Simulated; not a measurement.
Basis-set extrapolation for C7H14O (`C[C@H]1CC[C@@H](O)CC1`) (PBE0-D4/def2-TZVP geometry, frozen core). Multiplicity 1, RHF reference.

```
                      def2-TZVPP   def2-QZVPP
                 HF  -348.230424  -348.246364
    MP2 correlation    -1.452081    -1.546577
CCSD(T) correlation    -1.581470      not run
```

Energies in hartree. Use E(X) = E(∞) + A·exp(−7.88·√X) for Hartree–Fock and E(X) = E(∞) + B·X^(−2.97) for correlation, with X = 3 and 4, and add CCSD(T) minus MP2 of the smaller set to the MP2 limit.

**Question.** What is the CCSD(T) energy at the basis-set limit?

**Answer.** HF limit: -348.246364 + (-0.015940) × 0.13774 = -348.24856. MP2 limit: -1.546577 + (-0.094496) × 0.74074 = -1.61657. Higher-order term: -1.581470 − (-1.452081) = -0.12939. Total: -349.99452 hartree, 4.97 eV below CCSD(T)/def2-TZVPP.

Wall time of a run on this molecule: CCSD(T)/def2-TZVPP single point, 25 s. It ran on one NVIDIA H100 GPU, with 2 threads of AMD EPYC 7R13. Shared host and GPU; development build.
